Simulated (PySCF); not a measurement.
## Energy of Po (polonium, neutral) between two integer charges

The 6p beta orbital of [Xe] 4f14 5d10 6s2 6p4 is emptied in steps (occupation f), with all orbitals relaxed, ending at [Xe] 4f14 5d10 6s2 6p3. Calculation: PySCF 2.14, in def2-SVP with the def2 core potential (60 electrons); scalar relativity through the core potential. The exact energy is a straight line in f; departures are measured from the line between the end points of the same method.

Among UHF, LDA, PBE, PBE0, r2SCAN, LC-wPBE, BHandHLYP, B3LYP, which shows the largest delocalisation error (convex curve), and which is closest to linear?

Most convex: LDA (-0.904 eV at f = 0.5); closest to linear: LC-wPBE (0.007 eV).

```
  f  UHF (eV)  LDA (eV)  PBE (eV)  PBE0 (eV)  r2SCAN (eV)  LC-wPBE (eV)  BHandHLYP (eV)  B3LYP (eV)
  1     0.000     0.000     0.000      0.000        0.000         0.000           0.000       0.000
0.9     0.050    -0.325    -0.313     -0.223       -0.287         0.000          -0.149      -0.255
0.7     0.114    -0.759    -0.729     -0.518       -0.660         0.003          -0.349      -0.595
0.5     0.133    -0.904    -0.868     -0.615       -0.771         0.007          -0.419      -0.710
0.3     0.110    -0.760    -0.728     -0.515       -0.629         0.009          -0.355      -0.598
0.1     0.046    -0.326    -0.312     -0.220       -0.257         0.005          -0.154      -0.257
  0     0.000     0.000     0.000      0.000        0.000         0.000           0.000       0.000
```

```csv
method,E(f=0) − E(f=1) (eV),−ε at f=1 (eV),−ε at f=0.5 (eV)
UHF,7.232,7.796,7.217
LDA,8.567,4.960,8.564
PBE,8.245,4.771,8.248
PBE0,8.242,5.764,8.253
r2SCAN,8.219,5.014,8.310
LC-wPBE,8.260,8.259,8.277
BHandHLYP,8.284,6.636,8.266
B3LYP,8.439,5.612,8.431
```

Reference removal energy between the ground levels: 8.418 eV (measured; NIST Atomic Spectra Database, ionization energies). The calculation has no spin-orbit coupling. UHF lacks correlation.

Time and hardware: 8 timed runs behind this took 0.11 to 5.3 s of wall time each (median 3 s), on one thread of Arm Neoverse V1. The hosts were shared, so the times are rough.
